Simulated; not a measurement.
Born–Oppenheimer molecular dynamics of CH₉PSn (12 atoms, charge 0, multiplicity 1). It starts at the highest image of a converged band. Of that band: Neighbouring images differ by up to 2.3 eV, so the band resolves the path poorly. A vibrational analysis at the climbing image gives 2 clearly imaginary modes (1634i, 85i cm⁻¹): a point of higher order, so a lower path passes nearby.

Method: RKS PBE-D4/def2-SVP.

```json
{"ensemble": "NVE (velocity Verlet)", "time step": "0.5 fs", "steps asked": "200", "starting velocities drawn for": "100 K", "seed": "7116"}
```

First frame:

```xyz
12
Properties=species:S:1:pos:R:3
Sn -0.312 0.167 -0.362
H -0.039 1.264 1.332
C 1.821 -0.272 -0.323
H 1.982 -1.344 -0.542
H 2.313 0.346 -1.100
H 2.237 -0.009 0.667
H -0.905 1.593 -1.136
H -1.065 -1.234 -1.120
P -2.333 -0.430 1.841
H -3.127 -0.278 0.650
H -1.843 -1.740 1.502
H -0.910 0.624 1.557
```

(1) How far do the bonds stretch over the last three quarters of this one trajectory? (Pairs bonded in most of those frames.)

## Answers

(1) 
```csv
bond,mean (Å),spread (Å),shortest,longest
Sn1–C3,2.175,0.028,2.13,2.21
Sn1–H7,1.748,0.015,1.72,1.78
Sn1–H8,1.748,0.017,1.71,1.78
Sn1–P9,2.533,0.205,2.28,2.95
H2–H12,0.782,0.064,0.69,0.87
C3–H4,1.107,0.012,1.09,1.12
C3–H5,1.108,0.009,1.09,1.12
C3–H6,1.107,0.004,1.10,1.11
P9–H10,1.443,0.004,1.43,1.45
P9–H11,1.446,0.028,1.40,1.49
```

Mean temperature of the second half: 1606 K. The conserved energy stayed within 0.31 meV per atom of its start (net change 0.24 meV per atom), so the integration is sound. The kinetic energy rose, since the run started high on the potential surface and went downhill. It ends in pieces (CH7PSn + H2), so much of that is their flight and rotation, not heat. A run of 0.1 ps of so small a system gives no equilibrium averages. The orbitals stay closed-shell, which can raise the energy where a bond breaks towards radicals; this wasn't checked here.

The run took 4.7 min on 2 threads of Arm Neoverse V2 (shared host), peak memory 0.13 GiB.
